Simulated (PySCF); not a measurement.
## From PBE to CCSD(T): MF along the halogens

PBE and CCSD(T) in PySCF with def2-SVP on every atom (core potentials on I, At), for the lowest determinant that a PBE0 search found; no spin–orbit coupling.

```tsv
molecule	state (unpaired electrons)	PBE Re (Å)	PBE ωe (cm⁻¹)	PBE De (eV)	CCSD(T) Re (Å)	CCSD(T) ωe (cm⁻¹)	CCSD(T) De (eV)
F2	singlet (closed shell)	1.411	988	2.42	1.435	834	1.27
BrF	singlet (closed shell)	1.801	641	3.03	?	?	?
IF	singlet (closed shell)	1.970	591	3.10	1.961	598	2.25
AtF	singlet (closed shell)	2.065	554	3.07	2.058	557	2.18
```

(1) Estimate the CCSD(T) values of BrF by adding the mean shift from PBE to CCSD(T) of the other rows, and compare with the calculation.

(2) What are the mean differences of PBE from CCSD(T) over the whole series?

In a basis of this size CCSD(T) is itself not converged; it tends to give bonds that are too long and too weak.

Correlated steps freeze the inner cores (2 to 10 orbitals); shallow outer-core shells are correlated. Correlated levels converge slowly with the basis: in double zeta they bind strong bonds too weakly, by up to about 1 eV, and carry superposition errors of some tenths. Spin–orbit coupling is left out, which matters for elements this heavy, above all for dissociation energies. Where the molecule has an RHF reference, its open-shell atoms are computed with UHF.

Results:

(1) The mean shifts are +0.3 pm, -48 cm⁻¹ and -0.96 eV, which give 1.804 Å, 593 cm⁻¹ and 2.07 eV. CCSD(T)/def2-SVP gives Re = 1.801 Å, ωe = 629 cm⁻¹, De = 2.09 eV.

(2) Re -0.2 pm, ωe +39 cm⁻¹, De +0.96 eV.
